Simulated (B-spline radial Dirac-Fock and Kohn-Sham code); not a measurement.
Z = 110 (darmstadtium), transition energy 1700 keV. Method: a Dirac-Hartree-Slater potential of the neutral atom with a Latter tail (no hole, which puts coefficients of high multipoles low close above an edge), finite nucleus with surface currents. Computed with a B-spline atomic structure program. Subshells that would emit electrons below 1 keV are left out, and so is internal pair formation.

**Question.** A pure transition shows α(K) = 0.0951, L1/L2 = 3.58 and L1/L3 = 54.1. What is its multipolarity?
A. E4
B. M3
C. M2
D. M1
E. M4
F. E1
G. E3
H. E2

**Answer.** B. For comparison, α(K), L1/L2, L1/L3 are E1 0.00258, 5.84, 30.5; E2 0.00868, 2.31, 42.9; E3 0.0181, 1.50, 43.8; E4 0.0302, 1.16, 36.5; M1 0.0314, 4.74, 458; M2 0.0677, 4.39, 193; M4 0.128, 2.99, 22.5.
